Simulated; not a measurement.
Species: At4+. Configuration: [Hg] 6p1 (the NIST ground configuration).

Calculated with a radial shooting solver on a logarithmic mesh with Libxc functionals: scalar-relativistic Kohn-Sham, BLYP, spin-polarised, spherical densities, finite nucleus; open shells are filled with parallel spins first (spin-orbit coupling, left out, can overturn this in heavy ions); Fermi nuclear charge, rms radius 5.5391 fm.

Energy parts (eV):
part                       energy
total                  -621987.59
kinetic                 710109.38
electron-nucleus      -1554639.50
Hartree                 233721.84
exchange-correlation    -11179.31

Orbitals (lengths in bohr, moments of r in powers of bohr):
\begin{tabular}{lrrrr}
orbital & occ. & eigenvalue (eV) & <1/r> & <r^4> \\ \hline
1s up & 1 & -95908.51 & 107.2 & 2.954e-07 \\
1s down & 1 & -95908.49 & 107.2 & 2.954e-07 \\
2s up & 1 & -17423.98 & 25.21 & 0.00004197 \\
2s down & 1 & -17423.97 & 25.21 & 0.00004197 \\
2p up & 3 & -14832.54 & 21.86 & 0.00003568 \\
2p down & 3 & -14832.52 & 21.86 & 0.00003568 \\
3s up & 1 & -4283.198 & 9.337 & 0.001496 \\
3s down & 1 & -4283.181 & 9.337 & 0.001496 \\
3p up & 3 & -3547.613 & 8.373 & 0.001698 \\
3p down & 3 & -3547.594 & 8.373 & 0.001698 \\
3d up & 5 & -2829.795 & 7.834 & 0.001304 \\
3d down & 5 & -2829.777 & 7.834 & 0.001304 \\
4s up & 1 & -1040.769 & 4.040 & 0.03185 \\
4s down & 1 & -1040.740 & 4.040 & 0.03185 \\
4p up & 3 & -799.7482 & 3.613 & 0.04310 \\
4p down & 3 & -799.7181 & 3.613 & 0.04309 \\
4d up & 5 & -530.8761 & 3.255 & 0.05654 \\
4d down & 5 & -530.8427 & 3.255 & 0.05654 \\
4f up & 7 & -236.7085 & 2.883 & 0.08075 \\
4f down & 7 & -236.6714 & 2.883 & 0.08072 \\
5s up & 1 & -228.3487 & 1.744 & 0.6866 \\
5s down & 1 & -228.2680 & 1.744 & 0.6861 \\
5p up & 3 & -158.6806 & 1.501 & 1.176 \\
5p down & 3 & -158.5954 & 1.502 & 1.173 \\
5d up & 5 & -81.1299 & 1.180 & 3.136 \\
5d down & 5 & -80.9436 & 1.183 & 3.087 \\
6s up & 1 & -58.1753 & 0.7114 & 19.12 \\
6s down & 1 & -57.4041 & 0.7147 & 19.05 \\
6p up & 1 & -42.4996 & 0.5849 & 39.73 \\
6p down & 0 & -41.6466 & 0.5840 & 40.63 \\
\end{tabular}

The highest occupied level is 6p up at -42.500 eV. Spin moment in Bohr magnetons: 1. The electron density at the nucleus is 3.809e+06 e/bohr^3 (large components only).

Timing: the run behind this took 0.31 s of wall time on one thread (processor not recorded).
